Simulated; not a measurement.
Reactions of `N=C(F)C=O`.

Gas-phase electronic energies from the program, PBE0-D4/def2-TZVP geometries. CCSD(T)/CBS is the MP2 limit (def2-TZVPP, def2-QZVPP) plus CCSD(T) − MP2 in def2-TZVPP, frozen cores. This one scheme is used for every species, atoms too. No spin–orbit coupling; open shells (•) take unrestricted orbitals. Spin–orbit coupling would lower the free atoms: a little for C, F, O. Each species was taken in one conformer, which may not be the lowest.

Order these by ΔE at CCSD(T)/CBS, lowest first. (Estimate.)
A. `N=C(F)C=O` → 2 C• + F• + 2 H• + N• + O•
B. `N=C(F)C=O` + H₂ → `N=CC=O` + H–F
C. `N=C(F)C=O` + H₂O → `N=C(O)F` + `C=O`
D. `N=C(F)C=O` + H–F → `N=C(F)F` + `C=O`
E. `N=C(F)C=O` + `OC[SiH2]S` → `O=COC[SiH2]S` + `N=CF`
F. `N=C(F)C=O` + CH₄ → `CC(=N)C=O` + H–F

B (-63.0 kJ/mol), E (-50.4 kJ/mol), F (-21.3 kJ/mol), C (+13.1 kJ/mol), D (+49.3 kJ/mol), A (+2991.6 kJ/mol).

Largest T1 diagnostic: 0.015, for `C=O`.

Wall-clock times of runs on species here: PBE0-D4/def2-TZVP vibrational analysis (12 runs), 0.15 s to 2.7 min each. They ran on 2 to 4 threads of various Arm Neoverse and Intel Xeon processors (where recorded). Some shared hosts; development build.
